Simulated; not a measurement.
Calculated with an electronic-structure code (gas phase, PBE0-D4/def2-TZVP geometries, no zero-point term in ΔE). CCSD(T)/CBS is the MP2 limit (def2-TZVPP, def2-QZVPP) plus CCSD(T) − MP2 in def2-TZVPP, frozen cores. This one scheme is used for every species. DFT in def2-TZVPP. Elements past krypton have def2 core potentials. For Sn outer-core shells are correlated without core-valence functions, which leaves a few kJ/mol of doubt a bond. One conformer a species, not always the lowest.

Consider the ligand exchange at the Sn–C bond: `N=C(O)[CH2][SnH3]` + `C#CN` → `C#C[NH][SnH3]` + `CC(=N)O`.

```
       level  ΔE (kJ/mol)
CAM-B3LYP-D4        -24.6
      revPBE        -21.7
```

(1) What does CCSD(T)/CBS give? (Best estimate.)

Largest T1 diagnostic among the species: 0.014.

## Answers

(1) The program gave: -20.4 kJ/mol. The listed levels differ from it by -4.2, -1.3 kJ/mol.

Leaving LDA and LC-ωPBE aside and taking each functional with its dispersion term where it has one, the values, not all of them listed here, spread over 7.3 kJ/mol, from B97M-V to PBE-D4. LDA lies +5.0 kJ/mol from PBE without D4. In def2-TZVPP, CCSD(T) changes the Hartree–Fock value by +13.3 kJ/mol (the triples alone add +1.0 kJ/mol) and MP2 changes it by +13.7 kJ/mol.

CCSD(T)/CBS has its own doubt, a few kJ/mol and more with outer-core shells, so smaller differences from it don't rank the levels.

Wall times of runs on species here (6 to 12 atoms): PBE-D4/def2-TZVPP single point (4 runs), 0.6 to 3.4 s each on 2 to 4 threads; CCSD(T)/def2-QZVPP single point, 2.9 min on 2 threads. They ran on Arm Neoverse V1 or Intel Xeon Platinum 8175M (where recorded). Some hosts were shared, so the times are rough. The program was a development build.
